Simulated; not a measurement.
Reactions of `O[SiH2][AlH][Cl]`.

Computed with an electronic-structure code on PBE0-D4/def2-TZVP structures; ΔE is electronic, products minus reactants. CBS: MP2 limit from def2 TZ/QZ plus the TZ coupled-cluster correction, frozen cores. This one scheme is used for every species. Functionals use def2-TZVPP. def2 core potentials past Kr. For I outer-core shells are correlated without core-valence functions, which leaves a few kJ/mol of doubt a bond. One conformer a species, not always the lowest.

| reaction | r2SCAN-D4 (kcal/mol) |
| --- | --- |
| `O[SiH2][AlH][Cl]` → `[AlH2][Cl]` + `O[SiH]` | 46.9 |
| `O[SiH2][AlH][Cl]` + HI → `O[SiH2]I` + `[AlH2][Cl]` | -23.2 |
| `O[SiH2][AlH][Cl]` + `C[SiH](O)F` → `C[SiH](F)O[SiH2]O` + `[AlH2][Cl]` | -31.9 |
| `O[SiH2][AlH][Cl]` → `[OH][AlH][Cl]` + `[SiH2]` | 45.9 |
| `O[SiH2][AlH][Cl]` + CH₃OH → `C[O][AlH][Cl]` + silanol | -34.8 |
| `O[SiH2][AlH][Cl]` + acetylene → `C#C[SiH2][AlH][Cl]` + H₂O | 8.7 |
| `O[SiH2][AlH][Cl]` + H₂ → `[AlH2][Cl]` + silanol | -3.9 |
| `O[SiH2][AlH][Cl]` + H₂O → `[OH][AlH][SiH2]O` + HCl | 8.3 |
| `O[SiH2][AlH][Cl]` + `OCO` → `OCO[SiH2]O` + `[AlH2][Cl]` | -27.0 |
| `O[SiH2][AlH][Cl]` + H–F → `O[SiH2][AlH][F]` + HCl | -4.0 |

Problem. Give the CCSD(T)/CBS values in the same order. (An estimate is asked.)

Solution. The program gave: 42.5, -24.3, -33.3, 40.7, -35.2, 8.3, -5.6, 8.6, -28.1, -3.6 kcal/mol.

Largest T1 diagnostic: 0.016, for `O[SiH]`.

Wall times of runs on species here (2 to 13 atoms): PBE0-D4/def2-TZVPP single point (22 runs), 0.05 to 14 s each on 2 to 4 threads, plus one NVIDIA H100 GPU for one of the runs; PBE0-D4/def2-TZVP vibrational analysis (19 runs), 0.15 s to 2.4 min each on 2 to 4 threads. They ran on various AMD EPYC, Arm Neoverse and Intel Xeon processors (where recorded). Some hosts and some GPUs were shared, so the times are rough. The program was a development build.
